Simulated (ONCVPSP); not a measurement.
# Pb: ONCV pseudisation with PBE, fully relativistic reference atom.

ONCVPSP 4.0.1 was run on this input:

```
# ATOM AND REFERENCE CONFIGURATION
# atsym  z   nc   nv     iexc    psfile
  Pb 82.00   12    3        4      upf
#
#   n    l    f
    1    0    2.00
    2    0    2.00
    2    1    6.00
    3    0    2.00
    3    1    6.00
    3    2   10.00
    4    0    2.00
    4    1    6.00
    4    2   10.00
    4    3   14.00
    5    0    2.00
    5    1    6.00
    5    2   10.00
    6    0    1.75
    6    1    2.25
#
# PSEUDOPOTENTIAL AND OPTIMIZATION
# lmax
    2
#
#   l,   rc,      ep,       ncon, nbas, qcut
    0    1.65    0.00    4    6    3.40
    1    2.05    0.00    4    7    4.60
    2    1.25    0.00    4    9    8.90
#
# LOCAL POTENTIAL
# lloc, lpopt,  rc(5),   dvloc0
    4    5    0.80    4.00
#
# VANDERBILT-KLEINMAN-BYLANDER PROJECTORs
# l, nproj, debl
    0    2    1.60
    1    2    1.50
    2    3    0.50
#
# MODEL CORE CHARGE
# icmod, fcfact, rcfact
    1    0.35    0.00
#
# LOG DERIVATIVE ANALYSIS
# epsh1, epsh2, depsh
   -2.00    5.00    0.02
#
# OUTPUT GRID
# rlmax, drl
    6.00    0.01
#
# TEST CONFIGURATIONS
# ncnf
    4
# nvcnf
#   n    l    f
    3
    5    2   10.00
    6    0    2.00
    6    1    2.00
#
    3
    5    2   10.00
    6    0    2.00
    6    1    1.00
#
    3
    5    2   10.00
    6    0    2.00
    6    1    0.00
#
    3
    5    2   10.00
    6    0    0.00
    6    1    4.00
#
```

Command:

```bash
oncvpspr.x < Pb.dat > Pb.out
```

Resulting log (shortened: citation, most of the input echo, consistency checks and plot data are left out):

```
ONCVPSP  (Optimized Norm-Conservinng Vanderbilt PSeudopotential)
relativistic version 4.0.1

test_data: must have ncon+3 <= nbas <= ncon+5, l=   0
 for nproj=2
ERROR: test_data found   1 ERROR; stopping
```

The run stopped because the input breaks a rule of the program on the basis size: nbas must lie between ncon + 3 and ncon + 5.

The run took about 0.01 s on one core of a shared server CPU.
